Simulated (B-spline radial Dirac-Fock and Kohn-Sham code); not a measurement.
## The U atom: differential elastic cross section for electrons at 1.29 keV

Level of theory: relativistic (Dirac) partial waves in the static field of the Dirac-Fock atom with Furness-McCarthy exchange, without polarisation or absorption potentials; an atomic code on a B-spline grid.

The run's input, task.json:

```json
{"items": [{
  "Z": 92,
  "q": 0,
  "cfg": [[1, 0, 2], [2, 0, 2], [2, 1, 6], [3, 0, 2], [3, 1, 6], [3, 2, 10], [4, 0, 2], [4, 1, 6], [4, 2, 10], [4, 3, 14], [5, 0, 2], [5, 1, 6], [5, 2, 10], [5, 3, 3], [6, 0, 2], [6, 1, 6], [6, 2, 1], [7, 0, 2]],
  "A": 238,
  "rrms": 5.8571,
  "do": "elastic",
  "energies": [[1290.0, 0]],
  "theta": [0, 0.5, 1, 2, 4, 8, 12, 16, 24, 32, 45, 60, 75, 90, 105, 120, 135, 150, 165, 180]
}]}
```

Run with: `python xray2_run.py task.json out`

| θ (°) | dσ/dΩ (a₀²/sr) | Sherman function |
| --- | --- | --- |
| 0 | 466 | 0.000 |
| 0.5 | 457 | 0.000 |
| 1 | 432 | 0.000 |
| 2 | 347 | 0.000 |
| 4 | 171 | 0.000 |
| 8 | 37.6 | -0.001 |
| 12 | 11.7 | -0.004 |
| 16 | 4.99 | -0.006 |
| 24 | 1.67 | 0.010 |
| 32 | 0.816 | 0.040 |
| 45 | 0.326 | -0.015 |
| 60 | 0.126 | -0.154 |
| 75 | 0.166 | 0.129 |
| 90 | 0.0662 | 0.350 |
| 105 | 0.0319 | -0.503 |
| 120 | 0.232 | -0.102 |
| 135 | 0.143 | -0.034 |
| 150 | 0.0420 | -0.237 |
| 165 | 0.642 | -0.032 |
| 180 | 1.15 | 0.000 |

The total elastic cross section is 13.7 a₀², the first transport cross section 2.25 a₀² and the second, weighted with (3/2) sin²θ, 2.24 a₀². The mean deflection is ⟨1 − cos θ⟩ = 0.164, and 6.8 % of the collisions scatter beyond 90°.

On this grid of angles the cross section has minima near 60°, 105°, 150°, from interference among the few low partial waves with large phase shifts.

Phase shifts modulo π (rad) for κ = −1 to −5: -1.171, -0.250, 0.841, -1.179, 0.233.

Values without a named source are computed, but for edge energies of neutral atoms, which are taken from tables.
